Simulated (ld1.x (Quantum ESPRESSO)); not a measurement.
## Pseudopotential generation for Mg (Z = 12): TM, BLYP, scalar-relativistic.

magnesium, norm-conserving Troullier–Martins (Kleinman–Bylander form), made with ld1.x (Quantum ESPRESSO) 7.5 (BLYP, scalar-relativistic). Core [He], reference 2s2 2p6 3s1.75 3p0.25. Waves: 2s (bound): rc 0.60 bohr; 3d channel at 0.5 Ry: rc 1.00 bohr; 2p (bound): rc 1.20 bohr. Local part: the p channel. Core correction: Bessel-smoothed model core inside 0.55 bohr.

Occupied shells without a wave of their own: 3p, 3s. They enter only through the test configuration that unscreens the potential, and ld1.x also counts them in the model core charge.

All-electron outer shells of the reference configuration (BLYP, scalar-relativistic, ld1.x):

| shell | level (eV) | outermost node (bohr) | outermost maximum (bohr) |
| --- | --- | --- | --- |
| 1s | -1261.25 | – | 0.09 |
| 2s | -80.13 | 0.18 | 0.54 |
| 2p | -47.09 | – | 0.48 |
| 3s | -4.86 | 0.90 | 2.50 |
| 3p | -1.40 | 0.95 | 3.46 |

Calculated quality:

```
Cutoffs needed           : 300 Ry and over 300 Ry (the cutoffs (Ry, on a coarse ladder) from which the occupation-weighted sum of valence levels, in a spherical-Bessel basis at the reference potential, stays within 10 and 1 mRy of its value at 400 Ry)
Ghost test               : no extra level below or beside the all-electron valence levels (s, d, p, f tested) (spherical-Bessel basis up to 400 Ry, 20 bohr box)
Largest excitation error : -488 meV (all-electron minus pseudo) for 2s1 2p6 3s2 3p0, out of 7 test configurations
```

ld1.x takes every shell without a wave as core, so the model core holds the 3p, 3s electrons as well and exchange and correlation see them twice. This cancels in the reference configuration, but the file is broken for other ones, and its errors say nothing about a proper core correction.

Generation and tests took about 15 s on one core of a shared server CPU.
